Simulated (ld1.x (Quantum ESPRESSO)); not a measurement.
## Building the PAW potential for Nd (Z = 60) (revPBE, non-relativistic).

```
Element                 : Nd
Generator               : ld1.x (Quantum ESPRESSO) 7.5
Type                    : PAW
Functional              : revPBE
Relativity              : non-relativistic
Frozen core             : [Xe]
Valence charge          : 6
Reference configuration : 4f4 5d0 6s1 6p0 (charge +1)
Partial waves           : 6s (bound): rcut 3.30, rcutus 4.05 bohr; 6s channel at 0.95 Ry: rcut 3.30, rcutus 4.05 bohr; 6p (bound, empty): rcut 3.15, rcutus 4.30 bohr; 6p channel at 3.75 Ry: rcut 3.15, rcutus 4.30 bohr; 5d (bound, empty): rcut 2.90, rcutus 3.25 bohr; 5d channel at 1.4 Ry: rcut 2.90, rcutus 3.25 bohr; 4f (bound): rcut 1.45, rcutus 1.85 bohr; 4f channel at 0.95 Ry: rcut 1.45, rcutus 1.85 bohr
Local potential         : all-electron potential smoothed inside 1.70 bohr (lloc = -1)
Core correction         : a·sin(br)/r model core inside 1.95 bohr
Augmentation charge     : BESSEL, radius 1.10 bohr
```

All-electron outer shells of the reference configuration (revPBE, non-relativistic, ld1.x):

```tsv
shell	level (eV)	outermost node (bohr)	outermost maximum (bohr)
5s	-42.03	0.76	1.39
5p	-27.41	0.79	1.54
4f	-10.41	–	0.65
5d	-7.72	0.88	2.10
6s	-7.67	1.86	3.78
6p	-5.20	2.14	4.56
```

Question: Is a potential produced?

Answer: No. ld1.x (Quantum ESPRESSO) 7.5 stopped with "compute_chi: n is too large": near the origin the numerical χ = (ε − T − V_loc)φ did not join its small-r series within 0.05 bohr.

Cost: the run behind this lasted 0.13 s of wall time on one thread (processor not recorded).
